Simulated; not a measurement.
Polarisability of the bismuth ion Bi3+, [Hg], at imaginary frequency. All-electron calculation, scalar-relativistic Kohn-Sham, LB94 model potential, spin-polarised, spherical densities, finite nucleus; Fermi nuclear charge, rms radius 5.5211 fm. Program: a radial shooting solver on a logarithmic mesh with Libxc functionals. Response by self-consistent Sternheimer equations with the Hartree and adiabatic LDA kernel, the relativistic mass of each level held fixed and spin-orbit coupling left out.

w (hartree)  alpha1(iw) (bohr^3)  alpha2(iw) (bohr^5)
0.00266                    8.796                22.59
0.0143                     8.792                22.58
0.0360                     8.772                22.56
0.0697                     8.707                22.49
0.118                      8.546                22.32
0.186                      8.211                21.95
0.280                      7.611                21.20
0.413                      6.691                19.81
0.605                      5.515                17.47
0.892                      4.250                14.07
1.35                       3.042                10.01
2.12                       1.949                6.129
3.59                       1.029                3.090
6.94                      0.3992                1.126
17.5                     0.09798               0.2187

Static values: alpha1 = 8.796 bohr^3 (1.303 angstrom^3; uncoupled 16.83), alpha2 = 22.59 bohr^5, alpha3 = 140.5 bohr^7. C6 = 53.40, C8 = 786.7, triple-dipole C9 = 314.6 atomic units. One-pole (London) frequency 4 C6 / (3 alpha1^2) = 0.920 hartree, against 1.761 for minus the highest occupied eigenvalue.

Time and hardware: the run behind this needed 3.6 s of wall time on one thread (processor not recorded).
